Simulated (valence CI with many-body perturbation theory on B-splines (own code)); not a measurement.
## Level structure of Lr⁵²⁺

Calculated by configuration interaction combined with many-body perturbation theory (CI+MBPT): five valence electrons over a frozen Dirac-Fock core [Kr] 4d10, a basis of 7 s, 7 p, 7 d, 7 f, 4 g, 2 h functions for each j, with the one-electron correlation potential Σ1, the two-electron term Σ2, the three-electron term Σ3, Breit, model QED; selected CI, second order for the rest, scaled by the run's own slope (own B-spline code, finite nucleus).

No measured spectrum was set against this ion. As an estimate, large intervals hold to a few tenths of a per cent, small ones and those within an open d or f shell to about a per cent. Among the levels kept, up to 910 cm⁻¹ of a level comes from second order outside the variational space, and about a tenth of that is noise between levels of different J, which matters for small intervals. Only levels of the ground parity were solved; by the run's estimate the other parity begins above the list, which can be wrong where configurations are misplaced.

Levels 181 to 193 of 193, with energies above the lowest level, (4f5/2^5) J=5/2. "Leading %" is the weight of the configuration and term that name the level; weights of strongly mixed levels are sums over their largest components and can fall short. In the jj column 3d3/2^4 stands for four electrons in 3d with j = 3/2.

```
No.  Configuration  Term     J  E (cm⁻¹)  Leading %              Leading jj  Second component
181            4f⁵   ⁴F°   3/2   1054300         28    4f5/2 4f7/2^4 (93 %)      25 % 4f⁵ ²D°
182            4f⁵   ²F°   5/2   1062700         27    4f5/2 4f7/2^4 (92 %)      23 % 4f⁵ ⁴F°
183            4f⁵   ²G°   9/2   1069300         48    4f5/2 4f7/2^4 (87 %)      25 % 4f⁵ ²H°
184            4f⁵   ²F°   7/2   1078000         37    4f5/2 4f7/2^4 (83 %)      36 % 4f⁵ ²G°
185            4f⁵   ²K°  13/2   1085400         47    4f5/2 4f7/2^4 (94 %)      35 % 4f⁵ ²I°
186            4f⁵   ²D°   5/2   1087500         63  4f5/2^2 4f7/2^3 (50 %)      23 % 4f⁵ ²F°
187            4f⁵   ²H°  11/2   1094500         59    4f5/2 4f7/2^4 (74 %)      16 % 4f⁵ ²I°
188            4f⁵   ⁴I°  15/2   1100900         38          4f7/2^5 (90 %)      31 % 4f⁵ ²K°
189            4f⁵   ²G°   9/2   1121900         37    4f5/2 4f7/2^4 (51 %)      33 % 4f⁵ ²H°
190            4f⁵   ²D°   3/2   1127000         45          4f7/2^5 (47 %)      32 % 4f⁵ ²P°
191            4f⁵   ²P°   1/2   1132300         85    4f5/2 4f7/2^4 (91 %)      14 % 4f⁵ ⁴D°
192            4f⁵   ²F°   7/2   1147200         59    4f5/2 4f7/2^4 (70 %)      28 % 4f⁵ ²G°
193            4f⁵   ²G°   9/2   1153300         37          4f7/2^5 (50 %)      36 % 4f⁵ ²H°
```

Timing: the run behind this took 5.5 min on one thread of Intel Xeon at 2.3 GHz. The host was shared with other jobs, which can slow a run.
